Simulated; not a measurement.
The zinc ion Zn+, configuration [Ar] 3d10 4s1.

Calculated with a radial shooting solver on a logarithmic mesh with Libxc functionals: scalar-relativistic Kohn-Sham, LDA (Slater exchange, Perdew-Wang correlation), spin-polarised, spherical densities, point nucleus; open shells are filled with parallel spins first.

Energy parts (hartree):
| part | energy |
|---|---|
| total | -1792.95574 |
| kinetic | 1820.78741 |
| electron-nucleus | -4313.27591 |
| Hartree | 768.08850 |
| exchange-correlation | -68.55573 |

Orbitals (lengths in bohr, moments of r in powers of bohr; r(max) is where P^2 peaks):
| orbital | occ. | eigenvalue (hartree) | <r^2> | r(max) |
|---|---|---|---|---|
| 1s up | 1 | -349.7419 | 0.003415 | 0.03296 |
| 1s down | 1 | -349.7399 | 0.003415 | 0.03296 |
| 2s up | 1 | -42.83860 | 0.06059 | 0.1896 |
| 2s down | 1 | -42.83854 | 0.06059 | 0.1896 |
| 2p up | 3 | -37.22704 | 0.04830 | 0.1521 |
| 2p down | 3 | -37.22667 | 0.04830 | 0.1521 |
| 3s up | 1 | -5.08376 | 0.5394 | 0.5887 |
| 3s down | 1 | -5.08275 | 0.5387 | 0.5887 |
| 3p up | 3 | -3.41748 | 0.6048 | 0.5922 |
| 3p down | 3 | -3.41572 | 0.6030 | 0.5922 |
| 3d up | 5 | -0.74100 | 1.095 | 0.5643 |
| 3d down | 5 | -0.73362 | 1.059 | 0.5636 |
| 4s up | 1 | -0.54327 | 6.439 | 1.980 |
| 4s down | 0 | -0.50352 | 6.578 | 1.969 |

The highest occupied level is 4s up at -14.783 eV. Summed over all electrons, <r^2> = 22.33 bohr^2, which gives a Langevin (diamagnetic) susceptibility term of -17.7 x 10^-6 cm^3/mol.

Cost: the run behind this took 0.16 s (wall time) on one thread of Arm Neoverse V2. The host was shared with other jobs.
